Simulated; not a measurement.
Input (RPA@PBE/def2-TZVPP):

Input:
```yaml
crystal:
  periodic: [false, false, false]
  atoms:
    - {symbol: Sn, position_ang: [0.00000000, 0.00000000, 0.00000000]}
    - {symbol: H, position_ang: [-1.66831541, -0.27611574, 0.03087311]}
    - {symbol: H, position_ang: [1.07290792, -1.30689487, -0.03692895]}
    - {symbol: H, position_ang: [0.59540749, 1.58301061, 0.00605584]}
basis:
  gaussian:
    orbitals: def2-TZVPP
hamiltonian:
  xc: pbe
total_charge: 1
magnetization: {spin_polarized: false}
correlation: {method: rpa, electrons: outside_noble_gas}
```

End of the output:

```
integrals: 0.04 GiB planned
689 factors; integrals over basis functions are off by at most 1.6e-3 eV
mean field: 0.26 GiB planned
mean field evaluation 1: about -5869.9972 eV, gradient 1.5e1 eV
mean field evaluation 2: about -5869.9867 eV, gradient 1.5e1 eV
mean field evaluation 4: about -5870.8221 eV, gradient 2.2e0 eV
mean field evaluation 8: about -5870.8322 eV, gradient 1.6e-2 eV
mean field -5870.83223164 eV, -215.7491051196 hartree, gradient 6.3e-6 eV, S^2 0.000000; 0 other end points of the search recorded, 0 dependent functions left out
9 core orbitals not correlated
reference -5844.08227288 eV, -214.7660622669 hartree; 3, 3 occupied and 80, 80 virtual orbitals, 689 factors
Total energy: -5849.97943892 eV, -214.9827791218 hartree
```
